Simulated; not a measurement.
The polonium ion Po56+, configuration [Ar] 3d10. Calculated with a radial shooting solver on a logarithmic mesh with Libxc functionals: Dirac Kohn-Sham, PBE, spin-unpolarised, spherical densities, point nucleus.

Normalised radial functions P(r) = r R(r) (large component), r in bohr:

```
   r/bohr * 2p3/2, o 3d5/2 (the largest magnitude, 3.87, reaches the edge; | marks zero, & curves that meet)
 0.001773 o*
 0.001967 o*
   0.0022 o*
 0.002442 o*
 0.002731 o*
 0.003055 o *
 0.003389 o *
 0.003791 o  *
 0.004207 o  *
 0.004705 o   *
 0.005221 o    *
 0.005839 o    *
 0.006531 o      *
 0.007247 o       *
 0.008106 o        *
 0.008995 o          *
  0.01006 o            *
  0.01116 |o             *
  0.01249 |o                *
  0.01397 |o                   *
   0.0155 |o                      *
  0.01733 | o                        *
  0.01923 | o                           *
  0.02151 |  o                              *
  0.02387 |  o                                  *
   0.0267 |   o                                     *
  0.02986 |     o                                       *
  0.03314 |      o                                         *
  0.03706 |        o                                          *
  0.04113 |          o                                          *
    0.046 |            o                                         *
  0.05104 |               o                                      *
  0.05709 |                  o                                  *
  0.06386 |                      o                           *
  0.07085 |                         o                    *
  0.07925 |                            o            *
  0.08794 |                               o    *
  0.09836 |                              *   o
   0.1091 |                        *           o
   0.1221 |                  *                  o
   0.1365 |            *                       o
   0.1515 |        *                          o
   0.1695 |     *                          o
    0.188 |   *                         o
   0.2103 | *                      o
   0.2334 |*                   o
    0.261 *               o
    0.292 *          o
    0.324 *       o
   0.3624 *    o
   0.4021 *  o
   0.4497 *o
    0.499 *o
   0.5582 &
```

2p3/2: eigenvalue -16923.9 eV, 0 radial nodes, <r> = 0.0619 bohr, 90 % of the charge inside 0.100 bohr. 3d5/2: eigenvalue -5711.9 eV, 0 radial nodes, <r> = 0.152 bohr, 90 % of the charge inside 0.233 bohr.

The run behind this needed 0.11 s on one thread (processor not recorded).
